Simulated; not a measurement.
Ionisation ladder of fluorine, from F I to F III. Each ion is in the ground configuration listed by NIST, and IE = E(next ion) - E(this ion). Calculated with a radial shooting solver on a logarithmic mesh with Libxc functionals: Dirac Kohn-Sham, PBE, spin-unpolarised, spherical densities, finite nucleus; open shells are shared between the two j in proportion to 2j + 1; Fermi nuclear charge, rms radius 2.8976 fm.

| species | configuration | E (hartree) | IE, Delta-SCF (eV) | -e(HOMO) (eV) | HOMO | IE, NIST (eV) | kind | error (eV) |
|---|---|---|---|---|---|---|---|---|
| F I | [He] 2s2 2p5 | -99.74436 | 19.390 | 11.089 | 2p3/2 | 17.423 | exp. | +1.967 |
| F II | [He] 2s2 2p4 | -99.03179 | 38.385 | 28.282 | 2p3/2 | 34.971 | exp. | +3.414 |
| F III | [He] 2s2 2p3 | -97.62118 | 60.637 | 48.972 | 2p3/2 | 62.708 | semi-emp. | -2.071 |

Reference values: NIST Atomic Spectra Database (exp. = measured, semi-emp. = semi-empirical, theory = theoretical value adopted there). The ionisation energy per charge of the ion left behind rises most, in proportion, at F III ([He] 2s2 2p3), from 19.192 to 20.212 eV. Against the entries that are not theoretical the mean signed error is +5.9 % and the largest +11.3 %. Spin polarisation and multiplet splitting are left out, so open shells lie too high by an amount that depends on their filling.

Beside tabulated values, note that spin-unpolarised runs miss the spin-polarisation part of the exchange energy of open shells.

Cost: 4 timed runs behind this took 0.05 to 3.6 s of wall time each, on one thread (processor not recorded).
